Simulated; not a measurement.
The numbers below are computed, except where a source is named.
Species: the protactinium ion Pa+. Configuration: [Rn] 5f2 7s1 7p1 (not the ground configuration). Code: a radial shooting solver on a logarithmic mesh with Libxc functionals. Model: scalar-relativistic Kohn-Sham, PBE, spin-polarised, spherical densities, finite nucleus; open shells are filled with parallel spins first (spin-orbit coupling, left out, can overturn this in heavy ions); Fermi nuclear charge, rms radius 5.6995 fm. Some entries of the table are withheld. Estimate them.

orbital  occ.  eigenvalue (hartree)  <r> (bohr)
1s up       1             -4148.886     0.01388
1s down     1             -4148.885     0.01388
2s up       1             -772.8408     0.05827
2s down     1             -772.8405     0.05827
2p up       3             -644.9516     0.05412
2p down     3             -644.9512     0.05412
3s up       1             -194.6180      0.1503
3s down     1             -194.6121      0.1503
3p up       3             -158.9916      0.1543
3p down     3             -158.9855      0.1543
3d up       5             -127.4474      0.1403
3d down     5             -127.4427      0.1403
4s up       1             -49.44635      0.3260
4s down     1             -49.44214      0.3260
4p up       3             -37.79564      0.3506
4p down     3             -37.79204      0.3506
4d up       5             -25.85544      0.3642
4d down     5             -25.85155      0.3642
4f up       7             -13.13494      0.3622
4f down     7             -13.12898      0.3622
5s up       1             -11.13099      0.6826
5s down     1             -11.11072      0.6820
5p up       3              -7.56014      0.7686
5p down     3              -7.53235      0.7675
5d up       5              -3.75008      0.9077
5d down     5              -3.71279      0.9059
6s up       1              -2.00901         (1)
6s down     1              -1.96209         (2)
6p up       3                   (3)       1.842
6p down     3                   (4)       1.844
5f up       2              -0.41288       1.536
7s up       1                   (5)       3.703
5f down     0              -0.36734       1.536
7s down     0                   (6)       3.626
7p up       1              -0.24803       4.743

Answer. 
(1) 6s up <r> (bohr): 1.505
(2) 6s down <r> (bohr): 1.508
(3) 6p up eigenvalue (hartree): -1.14797
(4) 6p down eigenvalue (hartree): -1.10577
(5) 7s up eigenvalue (hartree): -0.40329
(6) 7s down eigenvalue (hartree): -0.35233

Timing: the run behind this took 0.45 s (wall time) on one thread (processor not recorded).
